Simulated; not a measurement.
Cf3+, 95 electrons, occupied as [Rn] 5f9 (the NIST ground configuration).

Method: scalar-relativistic Kohn-Sham, SCAN, spin-polarised, spherical densities, finite nucleus; open shells are filled with parallel spins first (spin-orbit coupling, left out, can overturn this in heavy ions); meta-GGA in the generalised Kohn-Sham scheme; Fermi nuclear charge, rms radius 5.84 fm (estimated from 0.836 A^(1/3) + 0.57 fm); computed with a radial shooting solver on a logarithmic mesh with Libxc functionals.

Energy parts (eV):
part                       energy
total                  -895699.27
kinetic                1082816.67
electron-nucleus      -2291702.71
Hartree                 327624.55
exchange-correlation    -14437.78

Orbitals (lengths in bohr, moments of r in powers of bohr; r(max) is where P^2 peaks; r(90%) holds 90 % of the orbital's charge):
| orbital | occ. | eigenvalue (eV) | r(max) | r(90%) | <r^4> |
|---|---|---|---|---|---|
| 1s up | 1 | -135656.2 | 0.007209 | 0.0231 | 1.390e-07 |
| 1s down | 1 | -135656.2 | 0.007209 | 0.0231 | 1.390e-07 |
| 2s up | 1 | -26062.44 | 0.04367 | 0.0815 | 0.00001839 |
| 2s down | 1 | -26062.39 | 0.04367 | 0.0815 | 0.00001839 |
| 2p up | 3 | -21143.45 | 0.03806 | 0.0809 | 0.00001795 |
| 2p down | 3 | -21143.40 | 0.03806 | 0.0809 | 0.00001795 |
| 3s up | 1 | -6751.120 | 0.1241 | 0.197 | 0.0006458 |
| 3s down | 1 | -6750.530 | 0.1241 | 0.197 | 0.0006457 |
| 3p up | 3 | -5401.062 | 0.1285 | 0.210 | 0.0008123 |
| 3p down | 3 | -5400.377 | 0.1285 | 0.210 | 0.0008122 |
| 3d up | 5 | -4337.399 | 0.1056 | 0.198 | 0.0006350 |
| 3d down | 5 | -4336.777 | 0.1055 | 0.198 | 0.0006349 |
| 4s up | 1 | -1812.659 | 0.2757 | 0.412 | 0.01261 |
| 4s down | 1 | -1812.169 | 0.2757 | 0.412 | 0.01262 |
| 4p up | 3 | -1371.455 | 0.2974 | 0.452 | 0.01809 |
| 4p down | 3 | -1371.027 | 0.2975 | 0.452 | 0.01809 |
| 4d up | 5 | -964.5502 | 0.3001 | 0.479 | 0.02240 |
| 4d down | 5 | -964.0227 | 0.3001 | 0.479 | 0.02237 |
| 4f up | 7 | -549.3019 | 0.2579 | 0.485 | 0.02344 |
| 4f down | 7 | -548.4537 | 0.2580 | 0.485 | 0.02337 |
| 5s up | 1 | -437.2393 | 0.5641 | 0.831 | 0.2112 |
| 5s down | 1 | -434.8212 | 0.5635 | 0.830 | 0.2104 |
| 5p up | 3 | -297.5115 | 0.6307 | 0.945 | 0.3512 |
| 5p down | 3 | -294.4782 | 0.6291 | 0.945 | 0.3520 |
| 5d up | 5 | -159.4951 | 0.7031 | 1.12 | 0.6772 |
| 5d down | 5 | -156.1141 | 0.7010 | 1.12 | 0.6880 |
| 5f up | 7 | -34.1555 | 0.8655 | 1.76 | 4.409 |
| 5f down | 2 | -30.8595 | 0.8701 | 1.82 | 5.030 |
| 6s up | 1 | -85.1879 | 1.185 | 1.84 | 4.982 |
| 6s down | 1 | -84.0506 | 1.184 | 1.85 | 5.112 |
| 6p up | 3 | -52.3641 | 1.424 | 2.29 | 11.96 |
| 6p down | 3 | -51.1427 | 1.437 | 2.31 | 12.26 |

The highest occupied level is 5f down at -30.859 eV. For comparison, the ionisation energy in NIST's Atomic Spectra Database is 37.7 eV (semi-empirical). In exact Kohn-Sham theory the highest level is minus the ionisation energy, but local and semilocal functionals leave it too shallow, through self-interaction and a potential that decays too fast; potentials with the right tail come closer. Spin moment in Bohr magnetons: 5. The spin density at the nucleus is -43.24 e/bohr^3 (1s 0.10, 2s -5.12, 3s -23.98, 4s 23.35, 5s -80.40, 6s 42.80). The electron density at the nucleus is 1.149e+07 e/bohr^3 (large components only). Summed over all electrons, <r^2> = 49.19 bohr^2, which gives a Langevin (diamagnetic) susceptibility term of -39 x 10^-6 cm^3/mol. The density falls to 0.001 e/bohr^3 at r = 3.36 bohr.

The calculation behind this took 0.41 s of wall time on one thread (processor not recorded).
